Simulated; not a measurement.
Reactions of C₂H₇ClGaNO, SMILES `C[N](C)[Ga]([OH])[Cl]`.

Gas-phase electronic energies from the program, PBE0-D4/def2-TZVP geometries. CBS: MP2 limit from def2 TZ/QZ plus the TZ coupled-cluster correction, frozen cores. This one scheme is used for every species. For Br, Ga outer-core shells are correlated without core-valence functions, which leaves a few kJ/mol of doubt a bond. Scalar relativity is left out up to krypton. One conformer a species, not always the lowest.

| reaction | MP2/CBS(def2) (kJ/mol) |
| --- | --- |
| `C[N](C)[Ga]([OH])[Cl]` + `[NH2][Ga]([NH2])[Br]` → `[OH][Ga]([Cl])[Br]` + `C[N](C)[Ga]([NH2])[NH2]` | 32 |
| `C[N](C)[Ga]([OH])[Cl]` + `OB(F)F` → `[OH][Ga]([OH])[Cl]` + `CN(C)B(F)F` | -1 |
| `C[N](C)[Ga]([OH])[Cl]` + H–F → `[OH][Ga]([F])[Cl]` + `CNC` | -16 |
| `C[N](C)[Ga]([OH])[Cl]` + H₂S → `[OH][Ga]([SH])[Cl]` + `CNC` | -42 |
| `C[N](C)[Ga]([OH])[Cl]` + `[OH][GaH][SH]` → `[OH][GaH][Cl]` + `C[N](C)[Ga]([OH])[SH]` | 4 |
| `C[N](C)[Ga]([OH])[Cl]` + `O[Si]Cl` → `[OH][Ga]([Cl])[Cl]` + `CN(C)[Si]O` | -25 |

(1) Give the CCSD(T)/CBS values in the same order. (Estimate.)

Largest T1 diagnostic: 0.014, for `[OH][GaH][SH]`.

## Answers

(1) Computed: 31, -2, -21, -43, 3, -27 kJ/mol.

Wall-clock times of runs on species here: PBE0-D4/def2-TZVP vibrational analysis (15 runs), 1.2 s to 4.1 min each. They ran on 2 to 4 threads of various Arm Neoverse and Intel Xeon processors (where recorded), plus one NVIDIA H100 GPU for one of the runs. Some shared hosts and GPUs; development build.
